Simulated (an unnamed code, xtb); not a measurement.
One start relaxed at several levels (xtb for GFN2-xTB, else the unnamed code in def2-TZVP with def2 ECPs; the unnamed code runs restricted): ReO2Cl3, start shape: trigonal bipyramidal, trans O/O.

```xyz
6

Re     0.0000     0.0000     0.0000
O      0.5974     1.2663     1.3329
O     -0.5974    -1.2663    -1.3329
Cl    -0.1322     1.8423    -1.6910
Cl    -1.9933    -0.5475     1.4135
Cl     2.1255    -1.2948     0.2775
```
Charge 0, spin multiplicity 1.

The start has about D3h symmetry, which a relaxation tends to keep; saddle points are then followed down their imaginary modes, and whether a run stops on one can hang on numerical noise. Bonds are judged by distance (1.2 times the sum of covalent radii, 1.32 for bridging hydrogen, 1.5 where pieces are held stiffly; atoms across a flat four-ring of two O, N, S or halogen bridges, and doubly bridged s-block atoms, are not joined).

```json
[
 {"level": "GFN2-xTB", "first stationary point": "minimum", "lowering from it (kcal/mol)": "0.0", "final structure": "same bonds, trigonal bipyramidal, trans O/O", "point group": "D3h", "Cl–Re bonds (Å)": "2.227", "O–Re bonds (Å)": "1.659", "lowest mode (cm⁻¹)": "75", "rough cost (core-s, shared machine)": "-"},
 {"level": "PBE0-D3(BJ)", "first stationary point": "saddle of order 2, 102i, 102i cm⁻¹", "lowering from it (kcal/mol)": "37.9", "final structure": "same bonds, distorted trigonal bipyramidal, trans Cl/Cl", "point group": "C2v", "Cl–Re bonds (Å)": "2.290 to 2.310", "O–Re bonds (Å)": "1.676", "lowest mode (cm⁻¹)": "42", "rough cost (core-s, shared machine)": "600"}
]
```

Spin–orbit coupling is left out, which matters for heavy atoms.
GFN2-xTB: Another start of this set ends 5.16 kcal/mol lower at this level (five-coordinate with largest angles of 141° and 141°, with the two O atoms joined by a new O–O bond of 1.33 Å, so a side-on O2 isomer; Cs).
